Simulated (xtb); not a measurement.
xtb was given this input:
```
$ xtb mol.xyz --gfn 0 --alpb chcl3 --json

# file mol.xyz
10

Si     1.49303295    -0.29467355     0.37775681
N      0.07177708    -0.11245754    -0.59500001
Si    -1.52266963     0.35803387    -0.10940318
H      2.60085977    -0.44841929    -0.56612732
H      1.61644865     0.91435503     1.18804151
H      1.41022821    -1.47096761     1.25316965
H      0.11743383    -0.57014488    -1.49085173
H     -2.18929653    -0.69189990     0.67169837
H     -2.25767966     0.60314487    -1.35098125
H     -1.38552039     1.56409001     0.70310006
```

Question: What is the computed HOMO-LUMO gap (xtb with GFN0-xTB with ALPB(chcl3))?

Answer: 5.81 eV

Question: Give the partial charges in atom order at the level GFN0-xTB with ALPB(chcl3).

Answer: Si1 0.66, N2 -1.21, Si3 0.66, H4 -0.09, H5 -0.08, H6 -0.09, H7 0.41, H8 -0.09, H9 -0.09, H10 -0.08

Question: Estimate the total energy that GFN0-xTB with ALPB(chcl3) returns for this input.

Answer: -10.5580 Eh. The run reports a solvation free energy of zero despite the `--alpb chcl3` flag, so this energy shouldn't be used to judge the effect of chloroform.
